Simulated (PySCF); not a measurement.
These are B3LYP-D3(BJ)/def2-TZVP // TPSS-D3(BJ)/def2-SVP run with PySCF values and carry that method's errors. Gas-phase values, no solvent. One relaxed conformer stands for a flexible species; it need not be the lowest. B3LYP has the VWN-RPA correlation part, as in Gaussian. 

Reference species: [Cu(CO)(OH)] (neutral, multiplicity 1).

- coordination number: 2
- mean distance from the central atom to its bonded neighbours: 1.768 Å
- LUMO: -2.59 eV

Changed species: [Cu(H2O)(CH3)] (L = H2O, X = CH3; the reference has L = CO, X = OH).

Problem. Give the shifts of the coordination number, mean distance from the central atom to its bonded neighbours and LUMO.

Solution. the coordination number is nearly the same; the mean distance from the central atom to its bonded neighbours goes up by 0.173 Å, to 1.941 Å; the LUMO rises by 1.42 eV, to -1.17 eV.
